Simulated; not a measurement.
BC₄⁺. Charge 1, multiplicity 3. Geometry r2SCAN-D4/def2-SVP, that of the neutral doublet; atoms count from 1.

```xyz
5

B    -0.8369   -1.5032    2.0175
C     0.8214    1.4759   -1.9805
C    -0.4013   -0.7211    0.9676
C     0.4138    0.7433   -0.9976
C     0.0030    0.0051   -0.0070
```

The charge 1 triplet is spin-contaminated (final ⟨S²⟩ up to 2.20, 2.00 for a pure state). The structure comes from a short search, and lower isomers may exist.

Question: Estimate the Mulliken populations from the PBE0/def2-TZVP orbitals of the program.

Answer: 
```json
{"atom": "B1", "charge (e)": "0.38", "spin (α − β)": "0.92"}
{"atom": "C2", "charge (e)": "0.38", "spin (α − β)": "1.52"}
{"atom": "C3", "charge (e)": "0.06", "spin (α − β)": "-0.25"}
{"atom": "C4", "charge (e)": "0.04", "spin (α − β)": "-0.30"}
{"atom": "C5", "charge (e)": "0.15", "spin (α − β)": "0.10"}
```
Mulliken values and Mayer orders depend strongly on the basis.

Question: Where does the spin sit?

Answer: Summed by element: B 0.92, C 1.08, of 2 unpaired in all. Largest on single atoms: C2 1.52, B1 0.92, C4 -0.30.

Question: And the Mayer bond orders between bonded heavy atoms (over 0.3)?

Answer: B1–C3 1.59 (1.38 Å); C2–C4 2.30 (1.29 Å); C3–C5 2.17 (1.28 Å); C4–C5 1.63 (1.30 Å).
